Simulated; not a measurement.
`C=C[SiH2]N[SiH3]` + `N[Si](O)(O)F` → `C=C[SiH2][Si](O)(O)F` + `NN[SiH3]`  (redistribution)

Program: an electronic-structure code. Geometries: PBE0-D4/def2-TZVP. ΔE: electronic, gas phase. CCSD(T)/CBS adds triple-zeta CCSD(T) − MP2 to the extrapolated MP2 energy (def2 sets, frozen cores). Each species was taken in one conformer, which may not be the lowest.

| species | MP2/def2-TZVPP energy (Eh) |
| --- | --- |
| `C=C[SiH2]N[SiH3]` | -714.18823 |
| `N[Si](O)(O)F` | -596.32242 |
| `C=C[SiH2][Si](O)(O)F` | -908.46343 |
| `NN[SiH3]` | -401.91465 |

Work out ΔE.

ΔE = (-908.46343) + (-401.91465) − (-714.18823) − (-596.32242) = 0.13257 Eh = +83.2 kcal/mol. CCSD(T)/CBS gives +79.9 kcal/mol.

Largest T1 diagnostic among the species: 0.013.

In def2-TZVPP, CCSD(T) changes the Hartree–Fock value by −5.1 kcal/mol (the triples alone add −1.0 kcal/mol) and MP2 changes it by −1.2 kcal/mol. From PBE to PBE0 (25 % exact exchange), in def2-TZVPP and without D4, ΔE moves by +4.6 kcal/mol.

Wall times of runs on species here: PBE0-D4/def2-TZVP vibrational analysis (3 runs), 46 s to 3.1 min each. They ran on 2 to 4 threads of Arm Neoverse V2 or Intel Xeon 6975P-C (where recorded). Some shared hosts; development build.
